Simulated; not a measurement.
Results of a calculation; reference values are marked as such.
All-electron atom: Nd3+ in [Kr] 4d10 4f3 5s2 5p5 5d1 (not the ground configuration).

Level of theory: Dirac Kohn-Sham, PBEsol, spin-unpolarised, spherical densities, point nucleus; open shells are shared between the two j in proportion to 2j + 1 (a radial shooting solver on a logarithmic mesh with Libxc functionals).

Energy parts (hartree):
total: -9624.0284
kinetic: 10379.3688
electron-nucleus: -23451.7793
Hartree: 3666.8302
exchange-correlation: -218.4480

Orbitals (lengths in bohr, moments of r in powers of bohr; r(90%) holds 90 % of the orbital's charge):
\begin{tabular}{lrrrrr}
orbital & occ. & eigenvalue (hartree) & <1/r> & r(90%) & <r> \\ \hline
1s1/2 & 2 & -1594.093 & 66.04 & 0.0427 & 0.02363 \\
2s1/2 & 2 & -258.7633 & 15.63 & 0.156 & 0.1005 \\
2p1/2 & 2 & -244.8866 & 15.61 & 0.139 & 0.08424 \\
2p3/2 & 4 & -225.7878 & 14.03 & 0.147 & 0.09065 \\
3s1/2 & 2 & -57.12024 & 5.661 & 0.391 & 0.2661 \\
3p1/2 & 2 & -51.19452 & 5.576 & 0.384 & 0.2557 \\
3p3/2 & 4 & -47.38312 & 5.179 & 0.402 & 0.2682 \\
3d3/2 & 4 & -37.05770 & 5.050 & 0.375 & 0.2395 \\
3d5/2 & 6 & -36.23374 & 4.950 & 0.380 & 0.2434 \\
4s1/2 & 2 & -12.33678 & 2.358 & 0.871 & 0.6064 \\
4p1/2 & 2 & -10.09866 & 2.253 & 0.906 & 0.6224 \\
4p3/2 & 4 & -9.26571 & 2.121 & 0.946 & 0.6504 \\
4d3/2 & 4 & -5.58325 & 1.905 & 1.05 & 0.6974 \\
4d5/2 & 6 & -5.43519 & 1.872 & 1.06 & 0.7073 \\
5s1/2 & 2 & -2.54994 & 0.9339 & 2.04 & 1.427 \\
5p1/2 & 1.66667 & -1.91920 & 0.8353 & 2.28 & 1.579 \\
5p3/2 & 3.33333 & -1.79082 & 0.7911 & 2.39 & 1.652 \\
4f5/2 & 1.28571 & -1.23141 & 1.358 & 1.61 & 0.9535 \\
4f7/2 & 1.71429 & -1.21410 & 1.346 & 1.63 & 0.9624 \\
5d3/2 & 0.4 & -0.93773 & 0.5838 & 3.27 & 2.199 \\
5d5/2 & 0.6 & -0.92356 & 0.5753 & 3.31 & 2.229 \\
6s1/2 & 0 & -0.80494 & 0.3983 & 4.58 & 3.242 \\
6p1/2 & 0 & -0.64120 & 0.3475 & 5.24 & 3.705 \\
6p3/2 & 0 & -0.61648 & 0.3346 & 5.42 & 3.837 \\
\end{tabular}

The highest occupied level is 5d5/2 at -25.131 eV. Summed over all electrons, <r^2> = 39.41 bohr^2, which gives a Langevin (diamagnetic) susceptibility term of -31.2 x 10^-6 cm^3/mol. The density falls to 0.001 e/bohr^3 at r = 3.60 bohr.

Run on one thread of a shared host, so times are rough (Intel(R) Xeon(R) Platinum 8259CL CPU @ 2.50GHz): 0.34 s of CPU time, 0.34 s wall, 14 iterations on 2546 mesh points.
